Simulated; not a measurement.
Numerical settings for the actinium ion Ac+, [Rn] 7s2. Calculated with a radial shooting solver on a logarithmic mesh with Libxc functionals: scalar-relativistic Kohn-Sham, PBE, spin-polarised, spherical densities, finite nucleus; Fermi nuclear charge, rms radius 5.6697 fm. The defaults (mesh step 0.008 in ln r, mesh end at 40 bohr or more with all orbitals vanishing there, Anderson mixing 0.5 over 9 steps, residual threshold near 1e-9 with the energy settled to 1e-9 hartree or 1e-11 of itself, here a cap of 86 iterations) give E = -25691.285 hartree and 7s at -9.265 eV in 16 iterations. Run on one thread of a shared host, so times are rough (Intel(R) Xeon(R) Platinum 8559C): 0.34 s of CPU time, 0.34 s wall, 16 iterations on 2398 mesh points. Changes against that run (0 stands for a change within the tolerance of the run):

mesh step in ln r 0.12: iterations 2; converged no; E (mhartree) diverged; CPU (s) 0.01
mesh step in ln r 0.05: iterations 14; converged yes; E (mhartree) +0.338; e(7s) (meV) +0.0162; CPU (s) 0.06
mesh step in ln r 0.003: iterations 18; converged yes; E (mhartree) 0; e(7s) (meV) 0; CPU (s) 0.94
mesh end (bohr) 5: iterations 14; converged yes; E (mhartree) +309; e(7s) (meV) +5.67e+03; CPU (s) 0.28
mesh end (bohr) 1: iterations 14; converged level above zero; E (mhartree) +5.55e+05; e(7s) (meV) +2.2e+06; CPU (s) 0.28
residual threshold 0.1: iterations 10; converged yes; E (mhartree) 0; e(7s) (meV) -0.00301; CPU (s) 0.25
residual threshold 1e-13: iterations 28; converged yes; E (mhartree) 0; e(7s) (meV) 0; CPU (s) 0.43
mixing 0.2: iterations 20; converged yes; E (mhartree) 0; e(7s) (meV) 0; CPU (s) 0.4
linear mixing, mixing 1: iterations 86; converged no; E (mhartree) +2.45e+03; e(7s) (meV) +1.92e+03; CPU (s) 2.9
linear mixing, mixing 0.5: iterations 30; converged yes; E (mhartree) 0; e(7s) (meV) 0; CPU (s) 0.52
mixing history 20: iterations 15; converged yes; E (mhartree) 0; e(7s) (meV) 0; CPU (s) 0.33
iteration cap 2: iterations 2; converged no; E (mhartree) +431; e(7s) (meV) -3.24e+03; CPU (s) 0.08

Settled on a wrong energy, with an occupied level pushed above zero by the early mesh end: mesh end (bohr) 1 (+555 hartree). Apart from these: settings that end as converged yet miss the energy by more than 1 mhartree: mesh end (bohr) 5 (+0.309 hartree). A mesh that ends early acts as a hard wall.
